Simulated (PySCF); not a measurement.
Spectra and structures to be paired. Computed with TDDFT CAM-B3LYP/def2-SVPD, vertical, gas phase, core orbitals frozen in the response (PySCF). Geometries: PBE0-D3(BJ)/def2-SVP; one conformer of each isolated species. Triplets are in the Tamm–Dancoff approximation.

A. `c1c(occ1)-c1ccoc1`
B. `CC[Si](C)(C)C`
C. `c1coc(-c2ccco2)c1`

Lowest singlet levels (six at most, fewer where fewer were computed) with oscillator strengths:

1. 244 nm (f 0.374); 210 nm (f 0.035); 207 nm (f 0.003); 201 nm (f 0.254); 192 nm (f 0.010); 190 nm (f 0.011); T1 3.22 eV
2. 267 nm (f 0.586); 213 nm (f 0.000); 202 nm (f 0.000); 195 nm (f 0.024); 192 nm (f 0.008); 188 nm (f 0.000); T1 2.94 eV
3. 164 nm (f 0.020); 155 nm (f 0.080); 154 nm (f 0.066); 149 nm (f 0.035); 144 nm (f 0.013); 144 nm (f 0.002); T1 7.41 eV

Question: Match each spectrum to its molecule.

Answer: 1 = A, 2 = C, 3 = B.
- A: S1 at 5.08 eV, HOMO→LUMO (96%); Löwdin shares by element: HOMO carbon 59% or more (atoms not listed hold the other 41%); LUMO carbon 53% or more (atoms not listed hold the other 47%); HOMO -7.20 and LUMO 0.47 eV; point group Cs.
- B: S1 at 7.57 eV, HOMO→LUMO (87%); Löwdin shares by element: HOMO carbon 45% or more, silicon 18%, hydrogen 6% or more (atoms not listed hold the other 31%); LUMO carbon 24% or more, silicon 15% (atoms not listed hold the other 62%); HOMO -9.21 and LUMO 1.14 eV.
- C: S1 at 4.64 eV, HOMO→LUMO (98%); Löwdin shares by element: HOMO carbon 52% or more (atoms not listed hold the other 48%); LUMO carbon 47% or more (atoms not listed hold the other 53%); HOMO -6.99 and LUMO 0.17 eV; point group C2h, 3 of its 6 listed states under f = 0.0005.

Timing: 3 timed runs behind this (TDDFT CAM-B3LYP/def2-SVPD; inputs of 16 to 20 atoms) needed 1.8 to 2.7 min of wall time each, on one thread of Arm Neoverse V2 or Intel Xeon at 2.5 GHz (where recorded). Some hosts were shared with other jobs.
